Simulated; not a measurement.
Effect of the nuclear size on the lawrencium ion Lr+, [Rn] 5f14 7s2. Calculated with a radial shooting solver on a logarithmic mesh with Libxc functionals: Dirac Kohn-Sham, PBE, spin-unpolarised, spherical densities, finite nucleus; Fermi nuclear charge, rms radius 5.95 fm. The rms radius is varied about that value; shifts are against it.

[
 {"rms radius (fm)": "5.1437", "total energy shift (eV)": "-275", "density at nucleus (e/bohr^3)": "1.754e+07", "1s1/2 shift (meV)": "-102000", "2s1/2 shift (meV)": "-19500", "5p1/2 shift (meV)": "-37.8", "6s1/2 shift (meV)": "-69.6", "6p1/2 shift (meV)": "-1.38", "7s1/2 shift (meV)": "-5.18", "7p1/2 (empty) shift (meV)": "1.84"},
 {"rms radius (fm)": "5.7086", "total energy shift (eV)": "-82.5", "density at nucleus (e/bohr^3)": "1.623e+07", "1s1/2 shift (meV)": "-30700", "2s1/2 shift (meV)": "-5860", "5p1/2 shift (meV)": "-11.4", "6s1/2 shift (meV)": "-20.9", "6p1/2 shift (meV)": "-0.421", "7s1/2 shift (meV)": "-1.55", "7p1/2 (empty) shift (meV)": "0.551"},
 {"rms radius (fm)": "5.9465", "total energy shift (eV)": "0", "density at nucleus (e/bohr^3)": "1.574e+07", "1s1/2 shift (meV)": "0.000", "2s1/2 shift (meV)": "0.000", "5p1/2 shift (meV)": "0.000", "6s1/2 shift (meV)": "0.000", "6p1/2 shift (meV)": "0.000", "7s1/2 shift (meV)": "0.000", "7p1/2 (empty) shift (meV)": "0.000"},
 {"rms radius (fm)": "6.3568", "total energy shift (eV)": "144", "density at nucleus (e/bohr^3)": "1.498e+07", "1s1/2 shift (meV)": "53700", "2s1/2 shift (meV)": "10200", "5p1/2 shift (meV)": "20.0", "6s1/2 shift (meV)": "36.5", "6p1/2 shift (meV)": "0.749", "7s1/2 shift (meV)": "2.72", "7p1/2 (empty) shift (meV)": "-0.962"},
 {"rms radius (fm)": "6.7255", "total energy shift (eV)": "276", "density at nucleus (e/bohr^3)": "1.436e+07", "1s1/2 shift (meV)": "103000", "2s1/2 shift (meV)": "19600", "5p1/2 shift (meV)": "38.2", "6s1/2 shift (meV)": "69.7", "6p1/2 shift (meV)": "1.45", "7s1/2 shift (meV)": "5.19", "7p1/2 (empty) shift (meV)": "-1.84"}
]

Slopes of the eigenvalues against <r^2> in GHz/fm^2, as finite differences over the two radii next to the reference (eigenvalue slopes, not the field-shift constants of lines): 1s1/2 2610000, 2s1/2 498000, 5p1/2 968, 6s1/2 1770, 6p1/2 36.2, 7s1/2 132, 7p1/2 (empty) -46.8.

Timing: 5 timed runs behind this needed 0.29 to 0.3 s of wall time each (median 0.29 s), on one thread (processor not recorded).
